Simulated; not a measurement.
The numbers below are computed, except where a source is named.
The bohrium ion Bh+, configuration [Rn] 5f14 6d4 7s2.

Level of theory: scalar-relativistic Kohn-Sham, r2SCAN, spin-polarised, spherical densities, finite nucleus; open shells are filled with parallel spins first (spin-orbit coupling, left out, can overturn this in heavy ions); meta-GGA in the generalised Kohn-Sham scheme; Fermi nuclear charge, rms radius 5.97 fm (estimated from 0.836 A^(1/3) + 0.57 fm) (a radial shooting solver on a logarithmic mesh with Libxc functionals).

Energy parts (eV):
total: -1128859.09
kinetic: 1439901.77
electron-nucleus: -2959060.51
Hartree: 407300.68
exchange-correlation: -17001.02

Orbitals (lengths in bohr, moments of r in powers of bohr):
orbital  occ.  eigenvalue (eV)       <r^4>
1s up       1        -170046.5   8.311e-08
1s down     1        -170046.5   8.311e-08
2s up       1        -33903.63  0.00001044
2s down     1        -33903.48  0.00001044
2p up       3        -26274.71  0.00001161
2p down     3        -26274.58  0.00001161
3s up       1        -8988.609   0.0003685
3s down     1        -8988.598   0.0003685
3p up       3        -6933.061   0.0005120
3p down     3        -6933.046   0.0005120
3d up       5        -5556.359   0.0004085
3d down     5        -5556.280   0.0004085
4s up       1        -2510.568    0.006953
4s down     1        -2510.479    0.006953
4p up       3        -1842.576     0.01072
4p down     3        -1842.516     0.01072
4d up       5        -1315.589     0.01310
4d down     5        -1315.501     0.01310
4f up       7        -808.3682     0.01242
4f down     7        -808.2766     0.01242
5s up       1        -623.8019      0.1069
5s down     1        -623.5077      0.1070
5p up       3        -406.4885      0.1881
5p down     3        -406.2600      0.1882
5d up       5        -218.9960      0.3390
5d down     5        -218.8194      0.3379
5f up       7         -46.5792       1.227
5f down     7         -46.0922       1.154
6s up       1        -109.1014       2.244
6s down     1        -108.0951       2.146
6p up       3         -55.3081       5.997
6p down     3         -52.8826       5.647
6d up       4         -14.3458       37.48
6d down     0         -11.0906       48.29
7s up       1         -16.1179       88.12
7s down     1         -13.7764       117.1
7p up       0          -6.9999       383.3
7p down     0          -5.9882       357.4

The highest occupied level is 7s down at -13.776 eV. The electron density at the nucleus is 2.566e+07 e/bohr^3 (large components only). Spin moment in Bohr magnetons: 4. For comparison, the ionisation energy in NIST's Atomic Spectra Database is 17.5 eV (semi-empirical). In exact Kohn-Sham theory the highest level is minus the ionisation energy, but local and semilocal functionals leave it too shallow, through self-interaction and a potential that decays too fast; potentials with the right tail come closer.

Run on one thread of a shared host, so times are rough (Arm Neoverse V2): 0.35 s of CPU time, 0.35 s wall, 13 iterations on 2398 mesh points.
